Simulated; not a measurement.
BH5O (SMILES B.O) moved off its minimum; all values from the program, cores frozen in correlated methods.
(charge 0, multiplicity 1)
```xyz
7

B      0.87001     0.10423     0.33882
H      1.19979    -0.97638     0.50575
H      1.37589     0.75749    -0.34590
H      0.74031     0.61273     1.35796
O     -0.74685    -0.09761    -0.23363
H     -0.65555    -0.55637    -1.23216
H     -1.19233     0.83815    -0.28949
```

```csv
level,largest force (eV/Å),on atom,rms difference from CCSD(T)/cc-pVTZ (eV/Å),dipole (D)
HF/def2-TZVPP,5.75,H6,0.531,4.55
PBE/def2-TZVPP,4.23,H3,0.181,4.50
r2SCAN/def2-TZVPP,4.53,H6,0.031,4.53
B3LYP/def2-TZVPP,4.52,H6,0.076,4.50
wB97M-V/def2-TZVPP,4.65,H6,0.078,4.53
MP2/cc-pVTZ,4.62,H6,0.032,4.54
CCSD(T)/cc-pVTZ,4.60,H6,0.000,4.51
```

The differences count from one level among others, with limits of its own. Forces at CCSD(T)/cc-pVTZ (eV/Å):

```csv
atom,Fx,Fy,Fz
B1,-1.995,-1.411,1.873
H2,0.492,-1.571,-0.287
H3,1.805,2.132,-3.041
H4,-0.611,0.768,1.365
O5,-0.370,0.463,-3.433
H6,-0.604,2.336,3.918
H7,1.282,-2.717,-0.395
```
